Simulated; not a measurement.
The aim was a calculation of Br2Si, charge -1, doublet, geometry from GFN2-xTB (a state made from the parent by changing its charge; the spin is typed, not shown lowest) (a gas-phase anion, which may not be bound at this level) with PBE0/6-31G.

Here is a job for the program.
Input:
```yaml
crystal:
  periodic: [false, false, false]
  atoms:
    - {symbol: Si, position_ang: [-0.02533964, -0.00465700, 1.31997514]}
    - {symbol: Br, position_ang: [1.11399650, -1.69753432, -0.24869921]}
    - {symbol: Br, position_ang: [-1.10386065, 1.69939712, -0.27929084]}
basis:
  gaussian:
    orbitals: 6-31G
hamiltonian:
  xc: pbe0
total_charge: -1
magnetization: {spin_polarized: true, initial_magnetization: 2}
```

Output, abridged:

```
Error: a molecule whose nuclei and cores have a total charge of 84 cannot have a net charge of -1 together with 2 unpaired electrons
```

Q: Why isn't this the intended calculation, and what should change?

A: initial_magnetization was given the multiplicity, not the unpaired electrons. The program stops before any SCF cycle: `Error: a molecule whose nuclei and cores have a total charge of 84 cannot have a net charge of -1 together with 2 unpaired electrons`. Mend: 1.
```diff
 total_charge: -1
-magnetization: {spin_polarized: true, initial_magnetization: 2}
+magnetization: {spin_polarized: true, initial_magnetization: 1}
```
The mended run converges to -5436.43664 Eh.
